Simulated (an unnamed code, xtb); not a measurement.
## Relative energy of two conformers of CH2BrO+

Structure a is `O[CH+]Br`, a singlet and structure b is `O[CH+]Br`, a singlet. Both are isolated ions in the gas phase, relaxed with PBE0-D3(BJ)/def2-SVP.

a (Å):

```yaml
atoms:
  - { symbol: C, position_ang: [0.1044, 0.8876, 0.9464] }
  - { symbol: Br, position_ang: [0.2255, 2.6055, 1.4090] }
  - { symbol: O, position_ang: [-0.8631, 0.1885, 1.3452] }
  - { symbol: H, position_ang: [-0.8491, -0.7445, 1.0430] }
  - { symbol: H, position_ang: [0.8947, 0.4589, 0.3064] }
```

b (Å):

```xyz
5

C     0.4400   -0.3639    0.7412
Br   -1.1564   -1.0015    0.2287
O     0.6541    0.7852    1.1977
H     1.3265   -1.0137    0.6597
H    -0.1270    1.3761    1.2763
```

Energies in hartree; the thermal terms are from PBE0-D3(BJ)/def2-SVP harmonic frequencies (ideal gas, rigid rotor, one conformer each, 400 K, 1 atm) and include the zero-point energy:

|  | a | b |
| --- | --- | --- |
| E, CCSD(T)/def2-TZVPP | −2686.741453 | −2686.743099 |
| zero-point energy | 0.031646 | 0.031767 |
| H(400 K) − E | 0.038054 | 0.038146 |
| G(400 K) − E | −0.005628 | −0.005559 |

Task: Work out ΔE, ΔE₀, ΔH and ΔG for a → b in kcal/mol (1 Eh = 627.51 kcal/mol) and the equilibrium ratio [b]/[a].

Result: 1. ΔE = −2686.743099 − (−2686.741453) = −0.001646 Eh = −1.03 kcal/mol.
2. ΔE₀ = ΔE + ΔZPE = −0.001646 + (+0.000121) Eh = −0.96 kcal/mol.
3. ΔH = ΔE + (+0.000092) Eh = −0.98 kcal/mol.
4. ΔG = ΔE + (+0.000069) Eh = −0.99 kcal/mol, so ΔS = (ΔH − ΔG)/T = +0.2 J/(mol K).
5. kT = 1.2667 mEh, so K = [b]/[a] = exp(−ΔG/kT) = exp(+1.24) ≈ 3.5.

The two are too close for this level to say which is favoured. An error of 1 kcal/mol in ΔG would change K by a factor of 3.5. Mirror images and further conformers aren't counted.

Other levels gave ΔE = −0.9 (PBE0-D3(BJ)/def2-SVP); −1.0 (HF/def2-TZVPP); −1.0 (MP2/def2-TZVPP) kcal/mol. The correlated steps freeze 11 core orbitals; the filled d shell of Br is correlated, in a basis made for valence electrons. Programs: unnamed code.

The unnamed code was a development build.
